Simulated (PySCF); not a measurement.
PySCF job for MgCl, SMILES [Cl][Mg+], charge +1, PBE/def2-TZVPD. The structure is a stationary point at PBE0-D3(BJ)/def2-TZVPD. The multiplicity is an assumed one; other spin states were not compared.

```python
import numpy as np
from pyscf import gto, scf, dft, lo
from pyscf.data import radii
from pyscf.prop.polarizability import rks as pol

mol = gto.M(
    atom='''
    Mg    0.00000000    0.00000000   -1.23569442
    Cl    0.00000000    0.00000000    0.87225489
    ''',
    basis='def2-TZVPD',
    charge=1,
    spin=0,
    symmetry=True,
    symmetry_subgroup='C2v',
    max_memory=1600,
    verbose=4,
)
mf = dft.RKS(mol, xc='pbe').density_fit(auxbasis='def2-universal-jkfit')
mf.grids.level = 3
mf.conv_tol = 1e-10
mf.max_cycle = 100
mf.kernel()
mf.analyze()

# [left out here: the lines that compute and print the populations, bond orders and multipoles]
```

Log of the run:

```
PySCF version 2.14.0

[INPUT] verbose = 4
[INPUT] num. atoms = 2
[INPUT] num. electrons = 28
[INPUT] charge = 1
[INPUT] spin (= nelec alpha-beta = 2S) = 0
[INPUT] symmetry True subgroup C2v
[INPUT] Mole.unit = angstrom
[INPUT] Symbol           X                Y                Z      unit          X                Y                Z       unit  Magmom
[INPUT]  1 Mg     0.000000000000   0.000000000000  -1.235694420000 AA    0.000000000000   0.000000000000  -2.335124027453 Bohr   0.0
[INPUT]  2 Cl     0.000000000000   0.000000000000   0.872254890000 AA    0.000000000000   0.000000000000   1.648322852913 Bohr   0.0

nuclear repulsion = 51.2119292980911
point group symmetry = Coov, use subgroup C2v
symmetry origin: [0.00000000e+00 0.00000000e+00 5.86466746e-09]
symmetry axis x: [1. 0. 0.]
symmetry axis y: [0. 1. 0.]
symmetry axis z: [0. 0. 1.]
num. orbitals of irrep A1 = 36
num. orbitals of irrep A2 = 7
num. orbitals of irrep B1 = 19
num. orbitals of irrep B2 = 19
number of shells = 29
number of NR pGTOs = 128
number of NR cGTOs = 81
basis = def2-TZVPD
ecp = {}


[settings echo left out]
init E= -660.084123729153
HOMO (B2) = -0.356081691727606  LUMO (A1) = -0.141776596906528  gap/eV = 5.83154
cycle= 1 E= -659.68043122491  delta_E= 0.404  |g|= 0.397  |ddm|= 1.62
HOMO (B2) = -0.373780291876104  LUMO (A1) = -0.371359734043804  gap/eV = 0.06587
cycle= 2 E= -659.041811073333  delta_E= 0.639  |g|= 1.39  |ddm|= 2.97
HOMO (B1) = -0.470366916823034  LUMO (A1) = -0.376318454358511  gap/eV = 2.55919
cycle= 3 E= -659.738229527999  delta_E= -0.696  |g|= 0.0827  |ddm|= 2.35
HOMO (B1) = -0.461128892088611  LUMO (A1) = -0.380583726495239  gap/eV = 2.19175
cycle= 4 E= -659.738491465515  delta_E= -0.000262  |g|= 0.0419  |ddm|= 0.0995
HOMO (B2) = -0.465152068290621  LUMO (A1) = -0.381721319075488  gap/eV = 2.27027
cycle= 5 E= -659.73902621331  delta_E= -0.000535  |g|= 0.00645  |ddm|= 0.0503
HOMO (B2) = -0.46629952328373  LUMO (A1) = -0.381441836830533  gap/eV = 2.30910
cycle= 6 E= -659.739037680548  delta_E= -1.15e-05  |g|= 0.00183  |ddm|= 0.0124
HOMO (B1) = -0.466183175795102  LUMO (A1) = -0.381331150434576  gap/eV = 2.30894
cycle= 7 E= -659.739038497056  delta_E= -8.17e-07  |g|= 0.000516  |ddm|= 0.00212
HOMO (B1) = -0.466208039145592  LUMO (A1) = -0.381363496857123  gap/eV = 2.30874
cycle= 8 E= -659.739038559811  delta_E= -6.28e-08  |g|= 3.05e-05  |ddm|= 0.000407
HOMO (B2) = -0.466207643327323  LUMO (A1) = -0.381365945429764  gap/eV = 2.30866
cycle= 9 E= -659.739038560043  delta_E= -2.32e-10  |g|= 4.28e-06  |ddm|= 2.65e-05
HOMO (B2) = -0.466207764249308  LUMO (A1) = -0.381365509040219  gap/eV = 2.30868
cycle= 10 E= -659.739038560049  delta_E= -6.59e-12  |g|= 5.8e-07  |ddm|= 8.67e-06
HOMO (B1) = -0.466207488110658  LUMO (A1) = -0.381365565671906  gap/eV = 2.30867
Extra cycle  E= -659.739038560048  delta_E= 9.09e-13  |g|= 1.32e-06  |ddm|= 3.18e-06
converged SCF energy = -659.739038560048
**** SCF Summaries ****
Total Energy =                        -659.739038560048471
Nuclear Repulsion Energy =              51.211929298091150
One-electron Energy =                -1010.396673325911138
Two-electron Energy =                  299.445705467771518
Two-electron Coulomb Energy =          343.683966180077789
DFT Exchange-Correlation Energy =      -44.238260712306271
HOMO-LUMO gap [eV] =                     2.308666302159780
Wave-function symmetry = A1
occupancy for each irrep:     A1   A2   B1   B2
                               8    0    3    3
**** MO energy ****
MO #1 (A1 #1), energy= -100.830768311847 occ= 2
MO #2 (A1 #2), energy= -46.5844648145578 occ= 2
MO #3 (A1 #3), energy= -9.34487349412536 occ= 2
MO #4 (A1 #4), energy= -7.1650947615944 occ= 2
MO #5 (B1 #1), energy= -7.15958685690309 occ= 2
MO #6 (B2 #1), energy= -7.1595868569031 occ= 2
MO #7 (A1 #5), energy= -3.27775567449813 occ= 2
MO #8 (B1 #2), energy= -2.0687910447741 occ= 2
MO #9 (B2 #2), energy= -2.0687910447741 occ= 2
MO #10 (A1 #6), energy= -2.06673761846878 occ= 2
MO #11 (A1 #7), energy= -0.908496539736596 occ= 2
MO #12 (A1 #8), energy= -0.519999270299301 occ= 2
MO #13 (B1 #3), energy= -0.466207488110658 occ= 2
MO #14 (B2 #3), energy= -0.466207488110662 occ= 2
MO #15 (A1 #9), energy= -0.381365565671906 occ= 0
MO #16 (B1 #4), energy= -0.243458502454601 occ= 0
MO #17 (B2 #4), energy= -0.243458502454599 occ= 0
MO #18 (A1 #10), energy= -0.179706197892742 occ= 0
MO #19 (A1 #11), energy= -0.112177463500794 occ= 0
MO #20 (A2 #1), energy= -0.0944697797702491 occ= 0
MO #21 (A1 #12), energy= -0.0944697204346372 occ= 0
MO #22 (B1 #5), energy= -0.0813241994836442 occ= 0
MO #23 (B2 #5), energy= -0.081324199483646 occ= 0
MO #24 (A1 #13), energy= -0.0740853493253168 occ= 0
MO #25 (B1 #6), energy= -0.0668939690936696 occ= 0
MO #26 (B2 #6), energy= -0.0668939690936732 occ= 0
MO #27 (A1 #14), energy= -0.0490779467322255 occ= 0
MO #28 (B1 #7), energy= -0.0306091716931416 occ= 0
MO #29 (B2 #7), energy= -0.0306091716931487 occ= 0
MO #30 (A1 #15), energy= 0.0178981583700741 occ= 0
MO #31 (A1 #16), energy= 0.0385843341363635 occ= 0
MO #32 (A2 #2), energy= 0.0385843747737885 occ= 0
MO #33 (A1 #17), energy= 0.0736167505547178 occ= 0
MO #34 (A1 #18), energy= 0.0798509164714969 occ= 0
MO #35 (B1 #8), energy= 0.0856335920638038 occ= 0
MO #36 (B2 #8), energy= 0.0856335920638038 occ= 0
MO #37 (B1 #9), energy= 0.146213241780917 occ= 0
MO #38 (B2 #9), energy= 0.146213241780913 occ= 0
MO #39 (A1 #19), energy= 0.181045899112206 occ= 0
MO #40 (B1 #10), energy= 0.291065409813084 occ= 0
MO #41 (B2 #10), energy= 0.291065409813088 occ= 0
MO #42 (A2 #3), energy= 0.309281053052913 occ= 0
MO #43 (A1 #20), energy= 0.309281239267406 occ= 0
MO #44 (A1 #21), energy= 0.337204689918238 occ= 0
MO #45 (B1 #11), energy= 0.387335153363566 occ= 0
MO #46 (B2 #11), energy= 0.387335153363578 occ= 0
MO #47 (A1 #22), energy= 0.39661013164142 occ= 0
MO #48 (A2 #4), energy= 0.39661036268925 occ= 0
MO #49 (B1 #12), energy= 0.480458716822913 occ= 0
MO #50 (B2 #12), energy= 0.480458716822914 occ= 0
MO #51 (A1 #23), energy= 0.487190678217466 occ= 0
MO #52 (A1 #24), energy= 0.634577959080545 occ= 0
MO #53 (A1 #25), energy= 0.924446911292414 occ= 0
MO #54 (B1 #13), energy= 1.48585703194309 occ= 0
MO #55 (B2 #13), energy= 1.4858570319431 occ= 0
MO #56 (A1 #26), energy= 1.56271065075631 occ= 0
MO #57 (A1 #27), energy= 1.65801003395893 occ= 0
MO #58 (A2 #5), energy= 1.65801871012274 occ= 0
MO #59 (B1 #14), energy= 1.71218502998124 occ= 0
MO #60 (B2 #14), energy= 1.71218502998123 occ= 0
MO #61 (A1 #28), energy= 1.74312344682198 occ= 0
MO #62 (A1 #29), energy= 1.82066084055799 occ= 0
MO #63 (A2 #6), energy= 1.82066123843498 occ= 0
MO #64 (B1 #15), energy= 1.83077780946324 occ= 0
MO #65 (B2 #15), energy= 1.83077780946324 occ= 0
MO #66 (B1 #16), energy= 1.90315989582661 occ= 0
MO #67 (B2 #16), energy= 1.90315989582661 occ= 0
MO #68 (B1 #17), energy= 2.09305635495883 occ= 0
MO #69 (B2 #17), energy= 2.09305635495884 occ= 0
MO #70 (A1 #30), energy= 2.15875131023168 occ= 0
MO #71 (A1 #31), energy= 2.28011767249195 occ= 0
MO #72 (A1 #32), energy= 4.22063679853675 occ= 0
MO #73 (A1 #33), energy= 5.96154385054455 occ= 0
MO #74 (A2 #7), energy= 5.96154662303366 occ= 0
MO #75 (B1 #18), energy= 5.98687890794985 occ= 0
MO #76 (B2 #18), energy= 5.98687890794985 occ= 0
MO #77 (A1 #34), energy= 6.06655682295787 occ= 0
MO #78 (B1 #19), energy= 10.4249613993016 occ= 0
MO #79 (B2 #19), energy= 10.4249613993016 occ= 0
MO #80 (A1 #35), energy= 10.540463943045 occ= 0
MO #81 (A1 #36), energy= 24.5590066782752 occ= 0
 ** Mulliken pop on meta-lowdin orthogonal AOs  **
 ** Mulliken pop  **
pop of  0 Mg 1s           1.99998
pop of  0 Mg 2s           1.99965
pop of  0 Mg 3s           0.35194
pop of  0 Mg 4s           0.01174
pop of  0 Mg 5s           0.00023
pop of  0 Mg 2px          1.99979
pop of  0 Mg 2py          1.99979
pop of  0 Mg 2pz          1.99969
pop of  0 Mg 3px          0.01517
pop of  0 Mg 3py          0.01517
pop of  0 Mg 3pz          0.00370
pop of  0 Mg 4px          0.00199
pop of  0 Mg 4py          0.00199
pop of  0 Mg 4pz          0.00178
pop of  0 Mg 5px          0.00385
pop of  0 Mg 5py          0.00385
pop of  0 Mg 5pz          0.00037
pop of  0 Mg 6px          0.00017
pop of  0 Mg 6py          0.00017
pop of  0 Mg 6pz          0.00116
pop of  0 Mg 3dxy         0.00000
pop of  0 Mg 3dyz         0.00080
pop of  0 Mg 3dz^2        0.00050
pop of  0 Mg 3dxz         0.00080
pop of  0 Mg 3dx2-y2      0.00000
pop of  0 Mg 4dxy         0.00000
pop of  0 Mg 4dyz         0.00180
pop of  0 Mg 4dz^2        0.00080
pop of  0 Mg 4dxz         0.00180
pop of  0 Mg 4dx2-y2      0.00000
pop of  0 Mg 5dxy         0.00000
pop of  0 Mg 5dyz         0.00179
pop of  0 Mg 5dz^2        0.00037
pop of  0 Mg 5dxz         0.00179
pop of  0 Mg 5dx2-y2      0.00000
pop of  1 Cl 1s           1.99999
pop of  1 Cl 2s           1.99963
pop of  1 Cl 3s           1.95442
pop of  1 Cl 4s           0.00027
pop of  1 Cl 5s           0.00060
pop of  1 Cl 6s           0.00037
pop of  1 Cl 2px          1.99989
pop of  1 Cl 2py          1.99989
pop of  1 Cl 2pz          1.99987
pop of  1 Cl 3px          1.95734
pop of  1 Cl 3py          1.95734
pop of  1 Cl 3pz          1.65340
pop of  1 Cl 4px          0.00153
pop of  1 Cl 4py          0.00153
pop of  1 Cl 4pz          0.00061
pop of  1 Cl 5px          0.00008
pop of  1 Cl 5py          0.00008
pop of  1 Cl 5pz          0.00151
pop of  1 Cl 6px          0.00012
pop of  1 Cl 6py          0.00012
pop of  1 Cl 6pz          0.00098
pop of  1 Cl 7px          0.00001
pop of  1 Cl 7py          0.00001
pop of  1 Cl 7pz          0.00025
pop of  1 Cl 3dxy         0.00000
pop of  1 Cl 3dyz         0.00861
pop of  1 Cl 3dz^2        0.01280
pop of  1 Cl 3dxz         0.00861
pop of  1 Cl 3dx2-y2      0.00000
pop of  1 Cl 4dxy         0.00000
pop of  1 Cl 4dyz         0.00477
pop of  1 Cl 4dz^2        0.00257
pop of  1 Cl 4dxz         0.00477
pop of  1 Cl 4dx2-y2      0.00000
pop of  1 Cl 5dxy         0.00000
pop of  1 Cl 5dyz         0.00188
pop of  1 Cl 5dz^2        0.00015
pop of  1 Cl 5dxz         0.00188
pop of  1 Cl 5dx2-y2      0.00000
pop of  1 Cl 4f-3         0.00000
pop of  1 Cl 4f-2         0.00000
pop of  1 Cl 4f-1         0.00040
pop of  1 Cl 4f+0         0.00066
pop of  1 Cl 4f+1         0.00040
pop of  1 Cl 4f+2         0.00000
pop of  1 Cl 4f+3         0.00000
 [note: PySCF takes these on meta-Lowdin orbitals]
 ** Mulliken atomic charges  **
charge of    0Mg =      1.57736
charge of    1Cl =     -0.57736

WARN: System has nonzero charge 1; the dipole moment is origin-dependent.
Location of origin: [0. 0. 0.]

Dipole moment(X, Y, Z, Debye):  0.00000,  0.00000, -9.58767
Mulliken charges [ 1.0947 -0.0947] spin [0. 0.]
lowdin charges [ 1.0112 -0.0112] spin [0. 0.]
meta_lowdin charges [ 1.5774 -0.5774] spin [0. 0.]
IAO charges [ 1.6428 -0.6428] spin [0. 0.]
bond order Mg1-Cl2: Mayer 1.257, Wiberg (Lowdin) 1.822
dipole / D [ 0.      0.     -9.5877] traceless quadrupole (Buckingham) / D A [[-7.9028  0.      0.    ]
 [ 0.     -7.9028  0.    ]
 [ 0.      0.     15.8055]]
ESP charges [ 1.365 -0.365]
Isotropic polarizability 31.1896050982
Polarizability anisotropy 18.7765456796
```

Self-consistency was reached.
